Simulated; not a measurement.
Reactions of CH₆InNO (`[CH3][In]([NH2])[OH]`).

Calculated with an electronic-structure code (gas phase, PBE0-D4/def2-TZVP geometries, no zero-point term in ΔE). CBS: MP2 limit from def2 TZ/QZ plus the TZ coupled-cluster correction, frozen cores. This one scheme is used for every species, atoms too. DFT in def2-TZVPP. Open shells (•) are unrestricted, without spin–orbit coupling. Spin–orbit coupling would lower the free atoms: a little for C, O; strongly for In. Elements past krypton have def2 core potentials. For Br, In outer-core shells are correlated without core-valence functions, so the limit isn't a true one: a few kJ/mol of doubt a bond, and 10 to 20 or more in all where bonds break to atoms. Scalar relativity is left out up to krypton. Each species was taken in one conformer, which may not be the lowest.

| reaction | B97M-V (kcal/mol) | HF/CBS(def2) (kcal/mol) | PBE0-D4 (kcal/mol) | CCSD(T)/CBS(def2) (kcal/mol) |
| --- | --- | --- | --- | --- |
| `[CH3][In]([NH2])[OH]` + HBr → `[NH2][In]([OH])[Br]` + CH₄ | -39.4 | -43.2 | -37.9 | -37.0 |
| `[CH3][In]([NH2])[OH]` + H₂ → `[NH2][InH][OH]` + CH₄ | -14.4 | -16.0 | -11.0 | -9.0 |
| `[CH3][In]([NH2])[OH]` → `[CH3][In][NH2]`• + `[OH]`• | 91.3 | 58.6 | 89.6 | 97.4 |
| `[CH3][In]([NH2])[OH]` → C• + 6 H• + In• + N• + O• | 786.1 | 539.6 | 783.2 | 796.0 |
| `[CH3][In]([NH2])[OH]` + HCl → `[CH3][In]([OH])[Cl]` + NH₃ | -29.8 | -31.6 | -28.3 | -26.4 |
| `[CH3][In]([NH2])[OH]` + `CCC(C)O` → `CCC(O)CC` + `[NH2][InH][OH]` | 3.8 | 5.1 | 5.7 | 7.5 |
| `[CH3][In]([NH2])[OH]` + H₂S → `[NH2][In]([OH])[SH]` + CH₄ | -27.8 | -27.8 | -26.3 | -25.2 |
| `[CH3][In]([NH2])[OH]` → `[CH2]` (triplet) + `[NH2][InH][OH]` | 107.7 | 73.5 | 109.0 | 111.3 |
| `[CH3][In]([NH2])[OH]` + NH₃ → `[CH3][In]([NH2])[NH2]` + H₂O | 8.6 | 7.1 | 6.2 | 6.0 |
| `[CH3][In]([NH2])[OH]` + HCl → `[CH3][In]([NH2])[Cl]` + H₂O | -24.1 | -27.4 | -25.0 | -23.4 |

Largest T1 diagnostic: 0.017, for `[CH3][In][NH2]`•.

Wall-clock times of runs on species here (2 to 18 atoms): PBE0-D4/def2-TZVPP single point (19 runs), 0.05 to 5.5 s each on 2 to 4 threads, plus one NVIDIA H100 GPU for one of the runs; PBE0-D4/def2-TZVP vibrational analysis (18 runs), 0.15 s to 3.9 min each on 2 to 4 threads, plus one NVIDIA H100 GPU for one of the runs. They ran on various AMD EPYC, Arm Neoverse and Intel Xeon processors (where recorded). Some hosts and some GPUs were shared, so the times are rough. The program was a development build.
